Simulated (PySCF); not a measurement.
Screening by computed properties: pick the candidate that meets the target.

Species are written as SMILES; each is one conformer at its optimised geometry, gas phase, non-relativistic unless stated. Electronic properties by PySCF.

Dipoles, sizes and rotational constants follow the conformer. The torsions of the flexible species, by atom-mapped SMILES:
- `[H][P:3]([CH:2]=[CH2:1])([CH3:4])([CH:5]=[CH2:6])[CH2:7][CH3:8]`: C1–C2–P3–C4 150°, C2–P3–C5–C6 52°, C2–P3–C7–C8 -84°
- `[CH3:1][CH2:2][CH2:3][P:4]([CH3:5])[C:6](=[O:7])[O:8][CH3:9]`: C1–C2–C3–P4 61°, C2–C3–P4–C5 76°, C3–P4–C6–O7 25°, P4–C6–O8–C9 -176°
- `[CH3:1]/[CH:2]=[P:3]/[CH2:4][C:5]([CH3:6])([CH3:7])[CH3:8]`: C2–P3–C4–C5 126°, P3–C4–C5–C6 -60°
- `[Cl:1][CH2:2][C@@H:3]1[CH2:4][C@@:5]1([Cl:6])[CH:7]([Cl:8])[Cl:9]`: Cl1–C2–C3–C4 155°, C4–C5–C7–Cl8 27°
- `[CH2:1]=[CH:2][CH2:3][c:4]1[cH:5][o:6][c:7]([F:8])[c:9]1[OH:10]`: C1–C2–C3–C4 -119°, C2–C3–C4–C5 80°, H–O10–C9–C7 1°
- `[OH:1][CH2:2][CH:3]1[CH2:4][CH2:5]1`: O1–C2–C3–C4 85°, H–O1–C2–C3 -54°
- `[CH3:1]/[CH:2]=[CH:3]/[P@H+:4]([CH3:5])[C:6]([CH3:7])([CH3:8])[CH3:9]`: C2–C3–P4–C5 -131°, C3–P4–C6–C7 60°

The conformers of `C=C[P@@H+](CC)CCCC` aren't listed.

(1) Wanted: smallest rotational constant below 0.6 GHz (GFN2-xTB) and dipole moment above 1 D (PBE0/pcSseg-1), at GFN2-xTB geometries. Which candidate meets both?
A. `C/C=P/CC(C)(C)C`
B. `C(=C)[PH](C)(C=C)CC`
C. `CCCP(C)C(=O)OC`
D. `ClC[C@@H]1C[C@@]1(Cl)C(Cl)Cl`

(2) Wanted: HOMO energy below -12.4 eV (PBE0/pcSseg-1) and HOMO–LUMO gap above 7 eV (PBE0/pcSseg-1), at GFN2-xTB geometries. Which candidate meets both?
A. `C=C[P@@H+](CC)CCCC`
B. `C=CCc1coc(F)c1O`
C. `OCC1CC1`
D. `C/C=C/[P@H+](C)C(C)(C)C`
E. `C=C[PH](C)(C=C)CC`
F. `ClC[C@@H]1C[C@@]1(Cl)C(Cl)Cl`
G. `COC(=O)P(CCC)C`

Answers

(1) D. Computed values:
```
                     species  smallest rotational constant  dipole moment
ClC[C@@H]1C[C@@]1(Cl)C(Cl)Cl                     0.584 GHz         3.44 D
              CCCP(C)C(=O)OC                     0.638 GHz         1.86 D
             C/C=P/CC(C)(C)C                     0.786 GHz         1.21 D
         C(=C)[PH](C)(C=C)CC                     1.100 GHz         0.35 D
```

(2) A. Computed values:
| species | HOMO energy | HOMO–LUMO gap |
| --- | --- | --- |
| C=C[P@@H+](CC)CCCC | -12.70 eV | 7.46 eV |
| C/C=C/[P@H+](C)C(C)(C)C | -12.07 eV | 7.15 eV |
| ClC[C@@H]1C[C@@]1(Cl)C(Cl)Cl | -8.27 eV | 8.05 eV |
| OCC1CC1 | -7.66 eV | 9.16 eV |
| COC(=O)P(CCC)C | -6.75 eV | 6.63 eV |
| C=CCc1coc(F)c1O | -6.25 eV | 6.39 eV |
| C=C[PH](C)(C=C)CC | -5.91 eV | 5.67 eV |

Timing: 8 timed runs behind this (PBE0/pcSseg-1 NMR shielding; inputs of 13 to 27 atoms) took 7.5 s to 1.8 min of wall time each (median 53 s), on one thread of Arm Neoverse V1 (where recorded). Some hosts were shared with other jobs, which can slow a run.
